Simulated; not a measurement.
Question: Valence configurations of the polonium ion Po+. Method: Dirac Kohn-Sham, BLYP, spin-unpolarised, spherical densities, finite nucleus; open shells are shared between the two j in proportion to 2j + 1; Fermi nuclear charge, rms radius 5.5628 fm; computed with a radial shooting solver on a logarithmic mesh with Libxc functionals. Order these by energy: [Xe] 4f13 5d9 6s1 6p6; [Xe] 4f13 5d8 6s2 6p6; [Xe] 4f13 5d10 6s2 6p4; [Xe] 4f14 5d10 6s1.5 6p3.5; [Xe] 4f12 5d10 6s1 6p6; [Xe] 4f13 5d9 6s2 6p5; [Hg] 6p3; [Xe] 4f13.5 5d10 6s2 6p3.5; [Xe] 4f14 5d10 6s1 6p4; [Xe] 4f14 5d9 6s2 6p4.

Answer: From the lowest, in eV above it: [Hg] 6p3 0.000; [Xe] 4f14 5d10 6s1.5 6p3.5 5.887; [Xe] 4f14 5d10 6s1 6p4 11.848; [Xe] 4f14 5d9 6s2 6p4 30.029; [Xe] 4f13.5 5d10 6s2 6p3.5 86.254; [Xe] 4f13 5d10 6s2 6p4 177.42; [Xe] 4f13 5d9 6s2 6p5 212.84; [Xe] 4f13 5d9 6s1 6p6 226.51; [Xe] 4f13 5d8 6s2 6p6 251.77; [Xe] 4f12 5d10 6s1 6p6 388.64. NIST lists [Hg] 6p3 as the ground configuration; this level of theory agrees among the configurations tried. The energies are those of spherical spin-averaged densities, not of single terms.

Cost: 10 timed runs behind this took 0.16 to 0.17 s of wall time each (median 0.17 s), on one thread (processor not recorded).
